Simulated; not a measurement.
Reactions of ClFH7N3Si2, SMILES `N[SiH](F)N[SiH](N)Cl`.

Program: an electronic-structure code. Geometries: PBE0-D4/def2-TZVP. ΔE: electronic, gas phase. CCSD(T)/CBS adds triple-zeta CCSD(T) − MP2 to the extrapolated MP2 energy (def2 sets, frozen cores). This one scheme is used for every species, atoms too. Double bonds are as drawn, so ΔE can hold a change between cis and trans. Open shells (•) are unrestricted, without spin–orbit coupling. Spin–orbit coupling would lower the free atoms: a little for Cl, F, Si. Bonds to Ge are less sure, by a few kJ/mol each and by 10 to 20 or more in all where they break to atoms, as the def2 sets lack core-valence functions. Scalar relativity is left out up to krypton. Each species was taken in one conformer, which may not be the lowest.

| reaction | CCSD/CBS(def2) (eV) |
| --- | --- |
| `N[Si@H](F)N[Si@@H](N)Cl` + `C=C[SiH](N)Cl` → `N[Si@H](Cl)/C=C\[Si@@H](N)Cl` + `N[SiH](N)F` | 0.80 |
| `N[Si@H](F)N[Si@@H](N)Cl` → `N[SiH](N)F` + `N[Si]Cl` | 2.08 |
| `N[Si@H](F)N[Si@@H](N)Cl` + `C=N` → `C=N[SiH](N)Cl` + `N[SiH](N)F` | 0.25 |
| `N[Si@H](F)N[Si@@H](N)Cl` + CH₃SH → `CS[SiH](N)F` + `N[SiH](N)Cl` | 0.14 |
| `N[Si@H](F)N[Si@@H](N)Cl` → Cl• + F• + 7 H• + 3 N• + 2 Si• | 52.50 |
| `N[Si@H](F)N[Si@@H](N)Cl` + `CBO` → `CBO[SiH](N)F` + `N[SiH](N)Cl` | -0.35 |
| `N[Si@H](F)N[Si@@H](N)Cl` + H₂ → `N[SiH2]N[SiH](N)F` + HCl | 0.96 |
| `N[Si@H](F)N[Si@@H](N)Cl` + `N=CO` → `N[SiH](F)/N=C/O` + `N[SiH](N)Cl` | 0.11 |
| `N[Si@H](F)N[Si@@H](N)Cl` + `N[SiH](O)O` → `N[Si@H](Cl)O[Si@@H](N)O` + `N[SiH](N)F` | -0.60 |
| `N[Si@H](F)N[Si@@H](N)Cl` + `[NH2][GeH2][SiH](N)O` → `N[Si@H](Cl)[Si@@H](N)O` + `[NH2][GeH2][NH][SiH](N)F` | 0.61 |

Task: Give the CCSD(T)/CBS values in the same order. (An estimate is asked.)

Result: the program gave: 0.76, 2.08, 0.25, 0.12, 53.31, -0.32, 0.98, 0.11, -0.58, 0.57 eV.

Largest T1 diagnostic: 0.014, for `N=CO`.

Wall-clock times of runs on species here (2 to 16 atoms): PBE0-D4/def2-TZVP relaxation (22 runs), 0.15 s to 2.8 min each on 2 to 4 threads, plus one NVIDIA H100 GPU for 8 of the runs; PBE0-D4/def2-TZVP vibrational analysis (13 runs), 0.15 s to 3.2 min each on 2 to 4 threads, plus one NVIDIA H100 GPU for one of the runs. They ran on various AMD EPYC, Arm Neoverse and Intel Xeon processors (where recorded). Some hosts and some GPUs were shared, so the times are rough. The program was a development build.
